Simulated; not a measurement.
A structure relaxed at PBE-D4/def2-SVP, charge 0, singlet:

```xyz
23

C     1.150    0.310   -0.520
C     0.854    0.973   -1.871
C     1.922   -1.004   -0.683
C    -1.711   -1.219   -0.403
C    -1.446    1.772    0.764
C    -0.065   -0.689    2.316
Ge   -0.520    0.043    0.540
H     1.766    1.010    0.090
H     0.340    1.949   -1.757
H     0.207    0.330   -2.506
H     1.789    1.156   -2.446
H     2.875   -0.849   -1.236
H     2.179   -1.466    0.293
H     1.335   -1.752   -1.258
H    -2.646   -1.371    0.172
H    -1.221   -2.205   -0.532
H    -1.983   -0.833   -1.406
H    -0.779    2.515    1.245
H    -2.344    1.651    1.403
H    -1.771    2.179   -0.214
H    -0.978   -0.798    2.936
H     0.637   -0.017    2.849
H     0.410   -1.686    2.225
```

Q: Give its formula, name or SMILES.

A: Ge(iPr)Me3 (C₆H₁₆Ge).

Q: Summarise the bond lengths by kind (pairs closer than 1.2 times the sum of covalent radii, bridged metal pairs left out).

A: 4 × C–Ge 1.97 to 2.00 Å; 2 × C–C 1.53 Å; 16 × C–H 1.11 Å.

The PBE-D4/def2-SVP relaxation behind this (23 atoms in its input) needed 14 s of wall time on 4 threads of Arm Neoverse V1. Command: `dft run in.yaml --threads 4 --pin off --events-out ev --progress --plain --max-ram 4787MiB`. The host was shared, so the time is rough. The program was a development build.
